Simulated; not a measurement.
Reactions of CH5Cl2FSSi2 (`C[SiH](Cl)S[SiH](F)Cl`).

Program: an electronic-structure code. Geometries: PBE0-D4/def2-TZVP. ΔE: electronic, gas phase. CBS: MP2 limit from def2 TZ/QZ plus the TZ coupled-cluster correction, frozen cores. This one scheme is used for every species. For Ge outer-core shells are correlated without core-valence functions, which leaves a few kJ/mol of doubt a bond. Scalar relativity is left out up to krypton. Each species was taken in one conformer, which may not be the lowest.

**Question.** Order these by ΔE at CCSD(T)/CBS, lowest first. (An estimate is asked.)
A. `C[Si@@H](Cl)S[Si@@H](F)Cl` + `FCN[SiH3]` → `CN([SiH3])CF` + `F[SiH](Cl)S[SiH2]Cl`
B. `C[Si@@H](Cl)S[Si@@H](F)Cl` + `C#N` → `N#C[SiH](F)Cl` + `C[SiH](S)Cl`
C. `C[Si@@H](Cl)S[Si@@H](F)Cl` + `[OH][GeH3]` → `F[SiH](Cl)[O][GeH3]` + `C[SiH](S)Cl`
D. `C[Si@@H](Cl)S[Si@@H](F)Cl` + `CC[Si]S` → `CC[Si]SC` + `F[SiH](Cl)S[SiH2]Cl`
E. `C[Si@@H](Cl)S[Si@@H](F)Cl` + `[SH][GeH3]` → `F[SiH](Cl)[S][GeH3]` + `C[SiH](S)Cl`

**Answer.** C (-70.7 kJ/mol), E (-2.5 kJ/mol), B (+42.7 kJ/mol), D (+72.5 kJ/mol), A (+88.6 kJ/mol).

Largest T1 diagnostic: 0.014, for `C#N`.

Wall-clock times of runs on species here: PBE0-D4/def2-TZVP vibrational analysis (10 runs), 3.6 s to 6.8 min each. They ran on 2 to 4 threads of various Arm Neoverse and Intel Xeon processors (where recorded). Some shared hosts; development build.
